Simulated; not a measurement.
The mendelevium ion Md2+, 99 electrons, occupied as [Xe] 4f14 5d10 5f13.25 6s1.75 6p6 (fractional occupations, a model configuration).

Method: Dirac Kohn-Sham, PBE, spin-unpolarised, spherical densities, point nucleus; open shells fill j = l - 1/2 first; computed with a radial shooting solver on a logarithmic mesh with Libxc functionals.

Energy parts (eV):
| part | energy |
|---|---|
| total | -975713.79 |
| kinetic | 1275775.72 |
| electron-nucleus | -2593348.95 |
| Hartree | 357438.36 |
| exchange-correlation | -15578.91 |

Orbitals (lengths in bohr, moments of r in powers of bohr; <r^-3> diverges for s and p1/2):
| orbital | occ. | eigenvalue (eV) | <r> | <r^-3> | small-component weight |
|---|---|---|---|---|---|
| 1s1/2 | 2 | -146256.9 | 0.01177 | - | 1.60e-01 |
| 2s1/2 | 2 | -28343.91 | 0.04852 | - | 3.84e-02 |
| 2p1/2 | 2 | -27390.29 | 0.03875 | - | 3.86e-02 |
| 2p3/2 | 4 | -21220.04 | 0.05031 | 49870 | 3.11e-02 |
| 3s1/2 | 2 | -7367.343 | 0.1271 | - | 1.34e-02 |
| 3p1/2 | 2 | -6937.963 | 0.1188 | - | 1.33e-02 |
| 3p3/2 | 4 | -5481.428 | 0.1395 | 12900 | 1.11e-02 |
| 3d3/2 | 4 | -4835.765 | 0.1196 | 2317 | 1.10e-02 |
| 3d5/2 | 6 | -4558.815 | 0.1255 | 1678 | 1.05e-02 |
| 4s1/2 | 2 | -1982.999 | 0.2741 | - | 5.02e-03 |
| 4p1/2 | 2 | -1785.152 | 0.2712 | - | 4.91e-03 |
| 4p3/2 | 4 | -1387.979 | 0.3103 | 3584 | 4.07e-03 |
| 4d3/2 | 4 | -1084.388 | 0.3037 | 616.6 | 3.85e-03 |
| 4d5/2 | 6 | -1014.469 | 0.3148 | 432.9 | 3.66e-03 |
| 4f5/2 | 6 | -614.3842 | 0.2971 | 112.8 | 3.31e-03 |
| 4f7/2 | 8 | -594.8475 | 0.3024 | 104.2 | 3.23e-03 |
| 5s1/2 | 2 | -467.1122 | 0.5560 | - | 1.76e-03 |
| 5p1/2 | 2 | -385.4008 | 0.5726 | - | 1.65e-03 |
| 5p3/2 | 4 | -281.7789 | 0.6549 | 928.0 | 1.32e-03 |
| 5d3/2 | 4 | -164.4621 | 0.7146 | 137.2 | 1.10e-03 |
| 5d5/2 | 6 | -149.2531 | 0.7427 | 94.26 | 1.03e-03 |
| 6s1/2 | 1.75 | -76.5559 | 1.231 | - | 4.20e-04 |
| 6p1/2 | 2 | -52.3995 | 1.373 | - | 3.33e-04 |
| 6p3/2 | 4 | -36.7645 | 1.655 | 127.7 | 2.25e-04 |
| 5f5/2 | 6 | -21.1656 | 1.063 | 13.08 | 5.51e-04 |
| 5f7/2 | 7.25 | -19.0279 | 1.105 | 11.57 | 5.18e-04 |

The highest occupied level is 5f7/2 at -19.028 eV. The density falls to 0.001 e/bohr^3 at r = 3.50 bohr. Summed over all electrons, <r^2> = 52.12 bohr^2, which gives a Langevin (diamagnetic) susceptibility term of -41.3 x 10^-6 cm^3/mol.

Run time: the run behind this needed 0.21 s on one thread (processor not recorded).
